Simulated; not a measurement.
Values are calculated unless marked as measured or tabulated.
Species: neutral berkelium. Configuration: [Rn] 5f9 6d0.5 7s1.5 (fractional occupations, a model configuration). Level of theory: Dirac Kohn-Sham, LDA (Slater exchange, Perdew-Wang correlation), spin-unpolarised, spherical densities, finite nucleus; open shells fill j = l - 1/2 first; Fermi nuclear charge, rms radius 5.82 fm (estimated from 0.836 A^(1/3) + 0.57 fm) (a radial shooting solver on a logarithmic mesh with Libxc functionals). Some entries of the table are withheld. Estimate them.

| orbital | occ. | eigenvalue (Ry) | <r> (bohr) | r(max) (bohr) |
|---|---|---|---|---|
| 1s1/2 | 2 | -9672.666 | 0.01261 | 0.007368 |
| 2s1/2 | 2 | -1843.866 | 0.05206 | 0.04474 |
| 2p1/2 | 2 | -1784.194 | (1) | 0.03138 |
| 2p3/2 | 4 | -1417.369 | (2) | 0.04099 |
| 3s1/2 | 2 | -473.1506 | 0.1359 | 0.1267 |
| 3p1/2 | 2 | -445.2883 | (3) | 0.1167 |
| 3p3/2 | 4 | -359.6094 | (4) | 0.1357 |
| 3d3/2 | 4 | -315.1880 | 0.1261 | 0.1038 |
| 3d5/2 | 6 | -298.3363 | 0.1318 | 0.1088 |
| 4s1/2 | 2 | -124.0352 | 0.2939 | 0.2811 |
| 4p1/2 | 2 | -111.1584 | 0.2910 | 0.2763 |
| 4p3/2 | 4 | -88.20894 | 0.3290 | 0.3125 |
| 4d3/2 | 4 | -67.66415 | 0.3235 | 0.2994 |
| 4d5/2 | 6 | -63.52327 | 0.3346 | 0.3095 |
| 4f5/2 | 6 | -36.43376 | 0.3190 | 0.2596 |
| 4f7/2 | 8 | -35.30689 | 0.3244 | 0.2640 |
| 5s1/2 | 2 | -28.09061 | 0.6017 | 0.5753 |
| 5p1/2 | 2 | -22.85671 | 0.6214 | 0.5882 |
| 5p3/2 | 4 | -17.04801 | 0.7023 | 0.6616 |
| 5d3/2 | 4 | -9.35096 | 0.7742 | 0.7051 |
| 5d5/2 | 6 | -8.48734 | 0.8024 | 0.7287 |
| 6s1/2 | 2 | -3.94871 | 1.334 | 1.214 |
| 6p1/2 | 2 | -2.41684 | 1.493 | 1.319 |
| 6p3/2 | 4 | -1.52708 | 1.776 | 1.536 |
| 7s1/2 | 1.5 | -0.29655 | 3.982 | 3.325 |
| 5f5/2 | 6 | -0.28842 | 1.237 | 0.8912 |
| 5f7/2 | 3 | -0.18242 | 1.300 | 0.9104 |
| 6d3/2 | 0.5 | -0.08970 | 3.624 | 2.345 |
| 6d5/2 | 0 | -0.06109 | 4.102 | 2.576 |

Answer. 
(1) 2p1/2 <r> (bohr): 0.04178
(2) 2p3/2 <r> (bohr): 0.05271
(3) 3p1/2 <r> (bohr): 0.1271
(4) 3p3/2 <r> (bohr): 0.1467

Timing: the calculation behind this took 0.24 s of wall time on one thread (processor not recorded).
